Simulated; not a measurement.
Species: Mt XXII. Configuration: [Hg] 5f(5/2: 5, 7/2: 3) (not the ground configuration). Calculated with a radial shooting solver on a logarithmic mesh with Libxc functionals: Dirac Kohn-Sham, relativistic LDA (MacDonald-Vosko exchange, VWN5 correlation), spin-unpolarised, spherical densities, finite nucleus; Fermi nuclear charge, rms radius 6.02 fm (estimated from 0.836 A^(1/3) + 0.57 fm).

Unscreened Slater integrals over Kohn-Sham orbitals (hartree). Large and small components are both included.

integral           value
F0(5f7/2,5f7/2)   1.3190
F2(5f7/2,5f7/2)  0.68505
F4(5f7/2,5f7/2)  0.46398
F6(5f7/2,5f7/2)  0.34810
F0(5f7/2,5f5/2)   1.3291
F2(5f7/2,5f5/2)  0.68950
F4(5f7/2,5f5/2)  0.46681
G2(5f7/2,5f5/2)  0.68728
G4(5f7/2,5f5/2)  0.46553
G6(5f7/2,5f5/2)  0.34924
F0(5f7/2,6s1/2)   1.1153
G3(5f7/2,6s1/2)  0.27298
F0(5f7/2,5d5/2)   1.3867
F2(5f7/2,5d5/2)  0.71798
F4(5f7/2,5d5/2)  0.48704
G1(5f7/2,5d5/2)  0.89175
G3(5f7/2,5d5/2)  0.56874
G5(5f7/2,5d5/2)  0.41346
F0(5f5/2,5f5/2)   1.3396
F2(5f5/2,5f5/2)  0.69453
F4(5f5/2,5f5/2)  0.47018
F0(5f5/2,6s1/2)   1.1204
G3(5f5/2,6s1/2)  0.26383
F0(5f5/2,5d5/2)   1.3988
F2(5f5/2,5d5/2)  0.72544
F4(5f5/2,5d5/2)  0.49258
G1(5f5/2,5d5/2)  0.89952
G3(5f5/2,5d5/2)  0.57458
G5(5f5/2,5d5/2)  0.41785
F0(6s1/2,6s1/2)   1.0084
F0(6s1/2,5d5/2)   1.1503
G2(6s1/2,5d5/2)  0.22229
F0(5d5/2,5d5/2)   1.4695
F2(5d5/2,5d5/2)  0.77691
F4(5d5/2,5d5/2)  0.53510

Run time: the run behind this needed 0.16 s of wall time on one thread (processor not recorded).
